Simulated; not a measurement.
Reaction (substitution at a C–S bond): `C[O][SnH]([Cl])[S]C` + `[OH][SnH2][SH]` → `C[O][SnH2][SH]` + `C[O][SnH]([SH])[Cl]`

Program: an electronic-structure code. Geometries: PBE0-D4/def2-TZVP. ΔE: electronic, gas phase. CCSD(T)/CBS adds triple-zeta CCSD(T) − MP2 to the extrapolated MP2 energy (def2 sets, frozen cores). DFT in def2-TZVPP. B3LYP here is the variant with VWN-RPA as its local correlation; programs differ in this. Elements past krypton have def2 core potentials. For Sn outer-core shells are correlated without core-valence functions, which leaves a few kJ/mol of doubt a bond. One conformer a species, not always the lowest.

`C[O][SnH]([Cl])[S]C`:

```xyz
13

C     1.547   -0.039    2.091
O     1.627   -1.022    1.082
Sn    0.653   -0.809   -0.588
Cl    1.345    1.191   -1.581
S    -1.650   -0.539   -0.050
C    -2.211    0.505   -1.429
H     2.074   -0.421    2.969
H     2.024    0.899    1.784
H     0.512    0.179    2.381
H     1.130   -2.095   -1.587
H    -1.585    1.389   -1.535
H    -2.240   -0.051   -2.365
H    -3.224    0.814   -1.171
```

`[OH][SnH2][SH]`:

Cartesian coordinates in Å:
```
O -0.821 -0.919 -1.218
Sn -0.484 0.370 0.224
S 1.881 0.482 0.610
H -0.235 -0.796 -1.969
H -0.951 1.935 -0.262
H -1.332 -0.294 1.537
H 1.942 -0.777 1.077
```

`C[O][SnH2][SH]`:

Z-matrix (Å, degrees):
```
C
O 1 1.404
H 1 1.094 2 108.3
H 1 1.099 2 112.4 3 -118.8
H 1 1.100 2 112.9 3 118.9
Sn 2 1.966 1 119.3 3 -168.5
S 6 2.383 2 105.6 1 159.6
H 6 1.710 2 105.6 1 39.7
H 6 1.704 2 109.8 1 -84.8
H 7 1.344 6 93.2 2 -67.0
```

`C[O][SnH]([SH])[Cl]`:

```xyz
10

C     1.280   -1.020    0.372
O    -0.115   -1.218    0.423
Sn   -1.335    0.171   -0.182
S    -0.828    2.244    0.884
Cl   -0.892    0.510   -2.441
H     1.647   -0.963   -0.660
H     1.591   -0.112    0.903
H     1.756   -1.877    0.856
H    -2.897   -0.432    0.065
H    -0.207    2.696   -0.219
```

CCSD(T)/CBS gives +49.9 kJ/mol.

(1) Another level gave +47.1 kJ/mol. Which?
A. MP2/def2-TZVPP
B. B3LYP/def2-TZVPP
C. ωB97M-V/def2-TZVPP
D. HF/def2-TZVPP

Largest T1 diagnostic among the species: 0.013.

Results:

(1) C. ωB97M-V 47.1, B3LYP 42.8, HF/def2-TZVPP 35.5, MP2/def2-TZVPP 52.2 kJ/mol.

In def2-TZVPP, CCSD(T) changes the Hartree–Fock value by +9.9 kJ/mol (the triples alone add +1.9 kJ/mol) and MP2 changes it by +16.7 kJ/mol. The D4 term adds +3.3 kJ/mol with B3LYP and +1.8 kJ/mol with PBE0; it sums over pairs of atoms, weighted by their polarisabilities, and B3LYP, whose exchange is more repulsive, gets the larger term.

CCSD(T)/CBS has its own doubt, a few kJ/mol and more with outer-core shells, so smaller differences from it don't rank the levels.

Wall-clock times of runs on species here (7 to 13 atoms): PBE0-D4/def2-TZVPP single point (4 runs), 2 to 4.6 s each on 2 to 4 threads, plus one NVIDIA H100 GPU for one of the runs; B97M-V/def2-TZVPP single point (2 runs), 5.5 s each on 2 to 4 threads; wB97M-V/def2-TZVPP single point (4 runs), 6 to 15 s each on 2 to 4 threads, plus one NVIDIA H100 GPU for one of the runs; CCSD(T)/def2-TZVPP single point (4 runs), 3 to 86 s each on 2 to 4 threads, plus one NVIDIA H100 GPU for 2 of the runs; PBE0-D4/def2-TZVP relaxation (4 runs), 37 to 57 s each on 2 to 4 threads, plus one NVIDIA H100 GPU for 2 of the runs; PBE0-D4/def2-TZVP vibrational analysis (2 runs), 62 s to 2.4 min each on 2 to 4 threads. They ran on AMD EPYC 7R13 or AMD EPYC 9B14 (where recorded). Some hosts and some GPUs were shared, and the program was a development build.
